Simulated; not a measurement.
H6B2, singlet, at a GFN2-xTB geometry; the program with MP2/def2-TZVP.

Input for the program:
Input:
```yaml
crystal:
  periodic: [false, false, false]
  atoms:
    - {symbol: B, position_ang: [0.90405671, 0.00013343, -0.00128492]}
    - {symbol: B, position_ang: [-0.90405671, -0.00013343, 0.00128492]}
    - {symbol: H, position_ang: [-0.00015442, 0.95045980, -0.00994557]}
    - {symbol: H, position_ang: [1.51159528, 0.01074595, 1.00347935]}
    - {symbol: H, position_ang: [1.50873984, -0.01030016, -1.00777209]}
    - {symbol: H, position_ang: [0.00015442, -0.95045980, 0.00994557]}
    - {symbol: H, position_ang: [-1.50873984, 0.01030016, 1.00777209]}
    - {symbol: H, position_ang: [-1.51159528, -0.01074595, -1.00347935]}
basis:
  gaussian:
    orbitals: def2-TZVP
magnetization: {spin_polarized: false}
correlation: {method: mp2}
```

Output, abridged:

```
Functional definition: HF
684 factors; integrals over basis functions are off by at most 9.6e-4 eV
mean field evaluation 1: about -1436.3452 eV, gradient 1.8e1 eV
mean field evaluation 2: about -1436.3472 eV, gradient 1.8e1 eV
mean field evaluation 4: about -1437.6604 eV, gradient 1.0e0 eV
mean field evaluation 8: about -1437.6650 eV, gradient 8.7e-5 eV
mean field -1437.66502518 eV, -52.8332151912 hartree, gradient 5.2e-7 eV, S^2 0.000000; 0 other end points of the search recorded, 0 dependent functions left out
2 core orbitals not correlated
reference -1437.66502518 eV, -52.8332151912 hartree; 6, 6 occupied and 90, 90 virtual orbitals, 684 factors
second order -6.71505847 eV of doubles, -0.00000000 eV of singles
Total energy: -1444.38008366 eV, -53.0799890384 hartree
```
